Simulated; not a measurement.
`N#[C][Ge]([C]#N)([C]#N)[C]#N` + H₂ → `N#[C][GeH]([C]#N)[C]#N` + `C#N` at 298.15 K and 1 bar (hydrogenolysis of a Ge–C bond).

Isolated molecules relaxed with PBE0-D4/def2-TZVP; ΔE leaves out vibrations. CCSD(T)/CBS adds triple-zeta CCSD(T) − MP2 to the extrapolated MP2 energy (def2 sets, frozen cores). This one scheme is used for every species. For Ge outer-core shells are correlated without core-valence functions, which leaves a few kJ/mol of doubt a bond. Scalar relativity is left out up to krypton.

```tsv
species	CCSD(T)/CBS energy (Eh)	H − E (kJ/mol)	S (J/(mol·K))
`N#[C][Ge]([C]#N)([C]#N)[C]#N`	-2447.04951	117.4	409.3
H₂	-1.17544	35.1	130.4
`N#[C][GeH]([C]#N)[C]#N`	-2354.91840	110.9	373.4
`C#N`	-93.32098	52.4	201.2
```

H − E and S are ideal-gas, rigid-rotor, harmonic terms from PBE0-D4/def2-TZVP. For small species the MP2-based limit differs from directly extrapolated CCSD(T) by up to some mEh (0.8 for H₂); such offsets cancel only in part. 1 Eh = 2625.50 kJ/mol, R = 8.31446 J/(mol·K).

Task: By hand: ΔE, ΔH, ΔS and ΔG.

Result: ΔE = (-2354.91840) + (-93.32098) − (-2447.04951) − (-1.17544) = -0.01443 Eh = -37.9 kJ/mol. Δ(H − E) = 110.9 + 52.4 − 117.4 − 35.1 = 10.8, so ΔH = -27.1 kJ/mol. ΔS = 373.4 + 201.2 − 409.3 − 130.4 = 34.9 J/(mol·K). ΔG = -27.1 − 298.15 × (34.9)/1000 = -37.5 kJ/mol.

Task: By hand: the equilibrium constant, and the temperature at which ΔG would vanish if ΔH and ΔS stayed fixed.

Result: log₁₀ K = −ΔG/(RT ln 10) = 6.6. ΔH and −TΔS have one sign here, so there is no such temperature.

TΔS isn't small against ΔH here. A doubt of 5 kJ/mol in ΔE shifts log₁₀ K by 0.9 here. These are equilibria of isolated gas molecules and say nothing of rates. Largest T1 diagnostic: 0.014 (customary marks: 0.02 for closed shells, 0.045 for open ones).

Wall times of runs on species here (2 to 9 atoms): PBE0-D4/def2-TZVP relaxation (4 runs), 0.15 to 22 s each on 2 to 4 threads, plus one NVIDIA H100 GPU for one of the runs; PBE0-D4/def2-TZVP vibrational analysis (4 runs), 0.15 s to 2.7 min each on 2 to 4 threads, plus one NVIDIA H100 GPU for one of the runs. They ran on AMD EPYC 7R13 or Arm Neoverse V2 (where recorded). Some hosts and some GPUs were shared with other jobs. The program was a development build.
